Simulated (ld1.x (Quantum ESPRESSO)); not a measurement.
Ra TM: all-electron and pseudo phase curves

radium (Ra), norm-conserving Troullier–Martins (Kleinman–Bylander form), made with ld1.x (Quantum ESPRESSO) 7.5 (PBE, scalar-relativistic). Core [Xe] 4f14 5d10, reference 6s2 6p6 6d0 7s2 7p0. Waves: 6s (bound): rc 2.95 bohr; 6p (bound): rc 3.55 bohr; 6d (bound, empty): rc 4.05 bohr. Local part: all-electron potential smoothed inside 3.65 bohr (lloc = -1). Core correction: Bessel-smoothed model core inside 2.72 bohr.

Occupied shells without a wave of their own: 7s. They enter only through the test configuration that unscreens the potential, and ld1.x also counts them in the model core charge.

The phase is arctan(r·u′/u) with u = r·R(r), unwrapped; energies in Ry, scanned from -5 to 5 Ry. A pole is an energy at which the radial function vanishes at the test radius. The pseudo phase is shifted by a multiple of π to meet the all-electron one at the reference energy, and phase errors are pseudo minus all-electron; the curves can meet again beyond the range given. Levels narrower than the energy grid can be missing from the lists of poles. n/a: not evaluated, since a narrow level or a reset projector energy made the automatic matching unsafe.

```csv
channel,radius (bohr),reference energy (Ry),"poles, all-electron","poles, pseudo",unbroken range about the reference energy with phases within 0.05 rad,phase error 1 Ry above the reference energy (rad)
s,4.39,-2.57,"0.56, 3.97","0.14, 2.35",n/a,n/a
p,4.39,-1.22,"-1.19, 1.39","-1.19, 1.27, 4.31",below 0.0,-0.008
d,4.39,-0.10,"0.26, 2.79","0.26, 2.64",below 1.1,-0.015
```

The potential misses its own reference levels by up to 0.9 eV. ld1.x takes every shell without a wave as core, so the model core holds the 7s electrons as well and exchange and correlation see them twice. This cancels in the reference configuration, but the file is broken for other ones, and its errors say nothing about a proper core correction.

Phases in the s channel:

| E (Ry) | all-electron | pseudo |
| --- | --- | --- |
| -5.00 | 1.464 | 1.464 |
| -4.48 | 1.457 | 1.457 |
| -3.96 | 1.448 | 1.448 |
| -3.44 | 1.438 | 1.438 |
| -2.92 | 1.422 | 1.422 |
| -2.40 | -1.729 | -1.729 |
| -1.88 | -1.762 | -1.762 |
| -1.36 | -1.813 | -1.815 |
| -0.84 | -1.940 | -1.958 |
| -0.32 | -2.909 | -3.749 |
| 0.20 | -4.560 | -4.743 |
| 0.72 | -4.753 | -5.020 |
| 1.24 | -4.878 | -7.151 |
| 1.76 | -5.185 | -7.733 |
| 2.28 | -7.232 | -7.844 |
| 2.80 | -7.687 | -7.916 |
| 3.32 | -7.790 | -8.012 |
| 3.84 | -7.843 | -8.376 |
| 4.36 | -7.885 | -10.582 |
| 4.88 | -7.930 | -10.862 |

Time and hardware: the run behind this took 3 s of wall time on one thread (processor not recorded).
